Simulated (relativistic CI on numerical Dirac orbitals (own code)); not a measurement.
Radial parameters of Fr LII

Computed by Dirac-Coulomb-Breit CI, KLI orbitals optimised for each configuration, QED by a radiative potential, unscaled Slater integrals (own radial code, finite nucleus).

Slater integrals F^k, G^k are unscaled and averaged over j, outside the closed core [Ar] 3d10; ζ comes from projecting the Hamiltonian with its Breit term on Σ l·s of the shell.

- 4s²4p⁵4d: ζ(4p) = 1.1935e+06, F^2(4p,4d) = 304390, G^1(4p,4d) = 373810, G^3(4p,4d) = 240370, ζ(4d) = 148050 cm⁻¹; <r>(4p) = 0.328, <r^2>(4p) = 0.1221, <r>(4d) = 0.3261, <r^2>(4d) = 0.1217 (bohr units).
- 4s²4p⁵4f: ζ(4p) = 1.1906e+06, F^2(4p,4f) = 310900, G^2(4p,4f) = 233310, G^4(4p,4f) = 174730, ζ(4f) = 29824 cm⁻¹; <r>(4p) = 0.3282, <r^2>(4p) = 0.1222, <r>(4f) = 0.2989, <r^2>(4f) = 0.1006 (bohr units).
- 4s4p⁶4d: G^2(4s,4d) = 300710, ζ(4d) = 148660 cm⁻¹; <r>(4s) = 0.317, <r^2>(4s) = 0.1133, <r>(4d) = 0.3261, <r^2>(4d) = 0.1217 (bohr units).

Averages of the first 10 configurations, taken without configuration mixing, which lowers the lowest level and can move excited configurations by several eV; other configurations of the list can lie among them:

```json
{"Configuration": "4s²4p⁶", "Parity": "even", "States": "1", "Average energy above the lowest level (eV)": "0.3"}
{"Configuration": "4s²4p⁵4d", "Parity": "odd", "States": "60", "Average energy above the lowest level (eV)": "308.7"}
{"Configuration": "4s²4p⁵4f", "Parity": "even", "States": "84", "Average energy above the lowest level (eV)": "578.6"}
{"Configuration": "4s4p⁶4d", "Parity": "even", "States": "20", "Average energy above the lowest level (eV)": "609.7"}
{"Configuration": "4s4p⁶4f", "Parity": "odd", "States": "28", "Average energy above the lowest level (eV)": "879.9"}
{"Configuration": "4p⁶4d4f", "Parity": "odd", "States": "140", "Average energy above the lowest level (eV)": "1492.4"}
{"Configuration": "4s²4p⁵5s", "Parity": "odd", "States": "12", "Average energy above the lowest level (eV)": "1141.5"}
{"Configuration": "4p⁶4d²", "Parity": "even", "States": "45", "Average energy above the lowest level (eV)": "1225.0"}
{"Configuration": "4p⁵4d³", "Parity": "odd", "States": "720", "Average energy above the lowest level (eV)": "1529.3"}
{"Configuration": "4p⁵4d²4f", "Parity": "even", "States": "3780", "Average energy above the lowest level (eV)": "1793.8"}
```

Cost: the calculation behind this took 1.9 s of wall time on one thread of AMD EPYC 7R43 (Zen 3). The host was shared with other jobs.
